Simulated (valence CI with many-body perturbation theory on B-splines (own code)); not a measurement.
Ladder of approximations for Es XXVI

Computed by relativistic CI+MBPT: six valence electrons over a frozen Dirac-Fock core [Xe] 4f14, a basis of 7 s, 7 p, 8 d, 6 f, 4 g, 1 h functions for each j, with the one-electron correlation potential Σ1, the two-electron term Σ2, the three-electron term Σ3, Breit, model QED; selected CI, second order for the rest, scaled by the run's own slope (own B-spline code, finite nucleus).

No measured levels were compared; by estimate terms of the open shell hold to 2 to 4 % of their energy, and close levels can change places. Not all symmetries were solved, so the list stops early. Among the levels kept, up to 550 cm⁻¹ of a level comes from second order outside the variational space, and about a tenth of that is noise between levels of different J, which matters for small intervals. Only levels of the ground parity were solved; by the run's estimate the other parity begins above the list, which can be wrong where configurations are misplaced.

Each rung adds one term. CI alone is the Dirac-Coulomb CI over the frozen core; QED comes last and gives the full result, which names the levels. Energies are above (5d3/2^4 5d5/2^2) J=4 on the same rung, in cm⁻¹.

Levels are named by their leading jj configuration (3d3/2^4 stands for four electrons in 3d with j = 3/2), which in mixed levels can hold well under half, so a name can repeat and another be missing.

```tsv
Level	CI alone
(5d3/2^4 5d5/2^2) J=2	14464
(5d3/2^4 5d5/2^2) J=0	48468
(5d3/2^3 5d5/2^3) J=3	116942
(5d3/2^3 5d5/2^3) J=4	122035
```

Task: What do these energies become with core correlation, Breit and QED?

Result: (5d3/2^4 5d5/2^2) J=2 14287 (-177); (5d3/2^4 5d5/2^2) J=0 49644 (+1176); (5d3/2^3 5d5/2^3) J=3 119088 (+2147); (5d3/2^3 5d5/2^3) J=4 123105 (+1070).

Task: How does the ionisation energy move along the ladder, and which term matters most?

Result: CI alone 702.00, + Σ1 704.09, + Σ2 706.69, + Σ3 706.76, + Breit 706.52, + QED 706.55 eV. The largest step is Σ2, 2.60 eV. NIST lists 705 ± 4 eV (theoretical).

The calculation behind this needed 38 min (wall time) on one thread of Intel Xeon at 2.3 GHz. The host was shared, so the time is rough.
